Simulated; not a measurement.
MnCl tetraethynylporphyrin (C28H12ClMnN4), relaxed as a triplet with UKS PBE-D4/def2-SVP, starting from the PBE-D4/def2-SVP geometry of the neutral quintet. Force threshold 0.03 eV/Å.

Single mean-field runs in def2-SVP are fitted with def2-universal-jkfit. The charge 0 triplet is spin-contaminated (final ⟨S²⟩ up to 2.21, 2.00 for a pure state). At PBE-D4/def2-SVP a quintet of charge 0 lies 0.41 eV below the triplet, each at its own geometry.

Start:

Cartesian coordinates in Å:
```
C 0.767 -5.736 1.978
C 0.605 -4.591 1.571
C 0.414 -3.259 1.098
C -0.539 -2.450 1.754
C -1.336 -2.904 2.865
C -2.136 -1.853 3.231
C -1.820 -0.766 2.339
N -0.851 -1.145 1.433
C -2.444 0.499 2.403
C -3.426 0.715 3.415
C -4.270 0.898 4.285
C -2.149 1.563 1.522
C -2.800 2.847 1.582
C -2.255 3.609 0.581
C -1.276 2.783 -0.080
N -1.228 1.531 0.496
C -0.497 3.222 -1.172
C -0.679 4.559 -1.635
C -0.836 5.708 -2.034
C 0.453 2.411 -1.832
C 1.237 2.860 -2.955
C 2.038 1.809 -3.319
C 1.735 0.728 -2.415
N 0.758 1.103 -1.517
C 2.364 -0.535 -2.475
C 3.359 -0.746 -3.476
C 4.213 -0.930 -4.337
C 2.062 -1.601 -1.600
C 2.697 -2.893 -1.674
C 2.151 -3.655 -0.673
C 1.188 -2.822 0.001
N 1.134 -1.572 -0.580
H 0.911 -6.745 2.340
H -1.278 -3.908 3.298
H -2.882 -1.799 4.030
H -5.012 1.060 5.055
H -3.577 3.114 2.305
H -2.484 4.642 0.299
H -0.973 6.721 -2.384
H 1.168 3.859 -3.397
H 2.773 1.751 -4.128
H 4.968 -1.090 -5.093
H 3.462 -3.165 -2.408
H 2.368 -4.694 -0.403
Mn 0.155 0.070 0.137
Cl 1.764 0.798 1.569
```

```tsv
step	energy (eV)	largest force component (eV/Å)	SCF passes
1	-78945.4703	1.033	95
2	-78945.5435	0.416	44
3	-78945.5549	0.098	42
4	-78945.5560	0.031	39
5	-78945.5563	0.010	29
```

Force components are those of the run's own axes.

End:

```xyz
46

C     0.773   -5.728    1.978
C     0.607   -4.584    1.570
C     0.411   -3.252    1.095
C    -0.540   -2.443    1.748
C    -1.330   -2.898    2.864
C    -2.128   -1.847    3.231
C    -1.815   -0.764    2.334
N    -0.850   -1.136    1.417
C    -2.439    0.499    2.401
C    -3.419    0.717    3.415
C    -4.262    0.903    4.287
C    -2.142    1.558    1.519
C    -2.789    2.844    1.585
C    -2.245    3.604    0.583
C    -1.274    2.772   -0.081
N    -1.222    1.513    0.488
C    -0.497    3.214   -1.171
C    -0.676    4.552   -1.632
C    -0.831    5.703   -2.028
C     0.451    2.402   -1.828
C     1.237    2.857   -2.947
C     2.039    1.807   -3.310
C     1.730    0.725   -2.409
N     0.746    1.090   -1.509
C     2.361   -0.534   -2.471
C     3.361   -0.743   -3.467
C     4.219   -0.924   -4.325
C     2.056   -1.597   -1.596
C     2.696   -2.886   -1.668
C     2.149   -3.648   -0.669
C     1.182   -2.813   -0.001
N     1.118   -1.560   -0.581
H     0.922   -6.736    2.339
H    -1.269   -3.901    3.299
H    -2.869   -1.793    4.035
H    -5.003    1.067    5.056
H    -3.561    3.114    2.313
H    -2.471    4.639    0.303
H    -0.966    6.717   -2.376
H     1.171    3.857   -3.386
H     2.778    1.752   -4.116
H     4.977   -1.082   -5.079
H     3.466   -3.157   -2.398
H     2.368   -4.685   -0.395
Mn    0.125    0.057    0.111
Cl    1.656    0.749    1.474
```

By distances, no bond broke or formed. The bond that changes most is Mn45–Cl46, from 2.27 to 2.16 Å (atoms count from 1).

No frequencies were taken in this run, so the end may be a saddle point.

Run time 44 s (4 threads of AMD EPYC 7R13 on a shared host and a share (37 GiB) of an NVIDIA H100 80GB HBM3).
